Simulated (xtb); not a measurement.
xtb input (GFN2-xTB):

```bash
xtb mol.xyz --gfn 2 --sp --chrg 2 --uhf 1
```
mol.xyz:
```
4

Zr     0.01858577     0.22847395     0.07497822
F      1.71477942    -0.44796938    -0.20933073
F     -0.84756328    -0.75937769     1.37475321
F     -0.94981955     0.19190730    -1.49865899
```

Output:

```
           -------------------------------------------------
          |                Calculation Setup                |
           -------------------------------------------------

           -------------------------------------------------
          |                 G F N 2 - x T B                 |
           -------------------------------------------------

        Reference                      10.1021/acs.jctc.8b01176
      * Hamiltonian:
        H0-scaling (s, p, d)           1.850000    2.230000    2.230000
        zeta-weighting                 0.500000
      * Dispersion:
        s8                             2.700000
        a1                             0.520000
        a2                             5.000000
        s9                             5.000000
      * Repulsion:
        kExp                           1.500000    1.000000
        rExp                           1.000000
      * Coulomb:
        alpha                          2.000000
        third order                    shell-resolved
        anisotropic                    true
        a3                             3.000000
        a5                             4.000000
        cn-shift                       1.200000
        cn-exp                         4.000000
        max-rad                        5.000000

          ...................................................
          :                      SETUP                      :
          :.................................................:
          :  # basis functions                  22          :
          :  # atomic orbitals                  21          :
          :  # shells                            9          :
          :  # electrons                        23          :
          :  max. iterations                   250          :
          :  Hamiltonian                  GFN2-xTB          :
          :  restarted?                      false          :
          :  GBSA solvation                  false          :
          :  PC potential                    false          :
          :  electronic temp.          300.0000000     K    :
          :  accuracy                    1.0000000          :
          :  -> integral cutoff          0.2500000E+02      :
          :  -> integral neglect         0.1000000E-07      :
          :  -> SCF convergence          0.1000000E-05 Eh   :
          :  -> wf. convergence          0.1000000E-03 e    :
          :  Broyden damping             0.4000000          :
          :  net charge                          2          :
          :  unpaired electrons                  1          :
          ...................................................

 iter      E             dE          RMSdq      gap      omega  full diag
   1    -14.5690579 -0.145691E+02  0.192E+01    3.58       0.0  T
   2    -14.6569957 -0.879378E-01  0.129E+01    5.59       1.0  T
   3    -14.6569293  0.664420E-04  0.203E+00    5.00       1.0  T
   4    -14.6586177 -0.168848E-02  0.578E-01    5.26       1.0  T
   5    -14.6586334 -0.156528E-04  0.313E-01    5.33       1.0  T
   6    -14.6582661  0.367279E-03  0.246E-01    5.32       1.0  T
   7    -14.6586326 -0.366432E-03  0.109E-01    5.32       1.0  T
   8    -14.6586056  0.269102E-04  0.773E-02    5.32       1.0  T
   9    -14.6586376 -0.319822E-04  0.340E-02    5.32       1.5  T
  10    -14.6586378 -0.227170E-06  0.342E-03    5.32      14.6  T
  11    -14.6586379 -0.503825E-08  0.297E-04    5.32     168.4  T
  12    -14.6586379 -0.119279E-09  0.151E-04    5.32     331.2  T

   *** convergence criteria satisfied after 12 iterations ***

         #    Occupation            Energy/Eh            Energy/eV
      -------------------------------------------------------------
         1        2.0000           -1.4524965             -39.5244
       ...           ...                  ...                  ...
         6        2.0000           -1.0640235             -28.9536
         7        2.0000           -1.0640235             -28.9536
         8        1.9963           -1.0572761             -28.7699
         9        1.9963           -1.0572761             -28.7699
        10        1.8626           -1.0537101             -28.6729
        11        1.8626           -1.0537100             -28.6729
        12        1.2823           -1.0510782             -28.6013 (HOMO)
        13                         -0.8555232             -23.2800 (LUMO)
        14                         -0.8241655             -22.4267
        15                         -0.8241655             -22.4267
        16                         -0.7774838             -21.1564
        17                         -0.7774838             -21.1564
       ...                                ...                  ...
        21                         -0.2018324              -5.4921
      -------------------------------------------------------------
                  HL-Gap            0.1955550 Eh            5.3213 eV
             Fermi-level           -1.0026328 Eh          -27.2830 eV

 SCC (total)                   0 d,  0 h,  0 min,  0.006 sec
 SCC setup                      ...        0 min,  0.000 sec (  2.932%)
 Dispersion                     ...        0 min,  0.000 sec (  0.899%)
 classical contributions        ...        0 min,  0.000 sec (  0.551%)
 integral evaluation            ...        0 min,  0.001 sec ( 14.341%)
 iterations                     ...        0 min,  0.003 sec ( 55.774%)
 molecular gradient             ...        0 min,  0.001 sec ( 20.483%)
 printout                       ...        0 min,  0.000 sec (  4.684%)

         :::::::::::::::::::::::::::::::::::::::::::::::::::::
         ::                     SUMMARY                     ::
         :::::::::::::::::::::::::::::::::::::::::::::::::::::
         :: total energy             -14.625119033350 Eh    ::
         :: gradient norm              0.043216971940 Eh/a0 ::
         :: HOMO-LUMO gap              5.321323009839 eV    ::
         ::.................................................::
         :: SCC energy               -14.658637706837 Eh    ::
         :: -> isotropic ES            0.569317936215 Eh    ::
         :: -> anisotropic ES          0.000188624646 Eh    ::
         :: -> anisotropic XC         -0.008794347237 Eh    ::
         :: -> dispersion             -0.001247357732 Eh    ::
         :: repulsion energy           0.033518673487 Eh    ::
         :: add. restraining           0.000000000000 Eh    ::
         :: total charge               2.000000000096 e     ::
         :::::::::::::::::::::::::::::::::::::::::::::::::::::

           -------------------------------------------------
          |                Property Printout                |
           -------------------------------------------------

    * Orbital Energies and Occupations

         #    Occupation            Energy/Eh            Energy/eV
      -------------------------------------------------------------
         1        2.0000           -1.4524965             -39.5244
         2        2.0000           -1.4062681             -38.2665
         3        2.0000           -1.4062680             -38.2665
         4        2.0000           -1.0957896             -29.8180
         5        2.0000           -1.0696297             -29.1061
         6        2.0000           -1.0640235             -28.9536
         7        2.0000           -1.0640235             -28.9536
         8        1.9963           -1.0572761             -28.7699
         9        1.9963           -1.0572761             -28.7699
        10        1.8626           -1.0537101             -28.6729
        11        1.8626           -1.0537100             -28.6729
        12        1.2823           -1.0510782             -28.6013 (HOMO)
Note: The following floating-point exceptions are signalling: IEEE_DENORMAL
normal termination of xtb
        13                         -0.8555232             -23.2800 (LUMO)
        14                         -0.8241655             -22.4267
        15                         -0.8241655             -22.4267
        16                         -0.7774838             -21.1564
        17                         -0.7774838             -21.1564
        18                         -0.6991883             -19.0259
        19                         -0.3280047              -8.9255
        20                         -0.2018324              -5.4921
        21                         -0.2018324              -5.4921
      -------------------------------------------------------------
                  HL-Gap            0.1955550 Eh            5.3213 eV
             Fermi-level           -1.0026328 Eh          -27.2830 eV

     #   Z          covCN         q      C6AA      α(0)
     1  40 Zr       1.923     1.887   381.160    44.714
     2   9 F        0.641     0.038     9.075     3.555
     3   9 F        0.641     0.038     9.075     3.555
     4   9 F        0.641     0.038     9.075     3.555

 Mol. C6AA /au·bohr⁶  :        764.100612
 Mol. C8AA /au·bohr⁸  :      80645.300586
 Mol. α(0) /au        :         55.378785

Wiberg/Mayer (AO) data.
largest (>0.10) Wiberg bond orders for each atom

 ---------------------------------------------------------------------------
     #   Z sym  total        # sym  WBO       # sym  WBO       # sym  WBO
 ---------------------------------------------------------------------------
     1  40 Zr   3.258 --     2 F    1.086     4 F    1.086     3 F    1.086
     2   9 F    1.386 --     1 Zr   1.086     3 F    0.150     4 F    0.150
     3   9 F    1.386 --     1 Zr   1.086     4 F    0.150     2 F    0.150
     4   9 F    1.386 --     1 Zr   1.086     3 F    0.150     2 F    0.150
 ---------------------------------------------------------------------------

Topologies differ in total number of bonds
Writing topology from bond orders to xtbtopo.mol

molecular dipole:
                 x           y           z       tot (Debye)
 q only:        0.060       0.743       0.244
   full:        0.142       1.751       0.575       4.698
molecular quadrupole (traceless):
                xx          xy          yy          xz          yz          zz
 q only:        0.084      -0.019      -0.145      -0.006      -0.076       0.061
  q+dip:       -0.467       0.104       0.805       0.034       0.420      -0.338
   full:       -2.127       0.474       3.665       0.156       1.913      -1.538

           -------------------------------------------------
          | TOTAL ENERGY              -14.625119033350 Eh   |
          | GRADIENT NORM               0.043216971940 Eh/α |
          | HOMO-LUMO GAP               5.321323009839 eV   |
           -------------------------------------------------

------------------------------------------------------------------------
------------------------------------------------------------------------
 total:
 SCF:
```
